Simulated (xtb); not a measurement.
Species: C2H5N, SMILES `CC=N` (charge 0, multiplicity 1).

**Question.** Give a relaxed geometry from GFN2-xTB in xtb.

**Answer.** This is not unique; one that fits is the end point of this relaxation (other conformers can exist; outside a Z-matrix the atoms follow the SMILES, hydrogens last).
Cartesian coordinates (Å) in one orientation:
```xyz
8

C     -0.749    -0.347    -0.210
C      0.381     0.622    -0.067
N      1.575     0.390     0.228
H     -1.544    -0.087     0.489
H     -0.422    -1.368    -0.020
H     -1.160    -0.283    -1.217
H      0.126     1.665    -0.243
H      1.794    -0.593     0.390
```
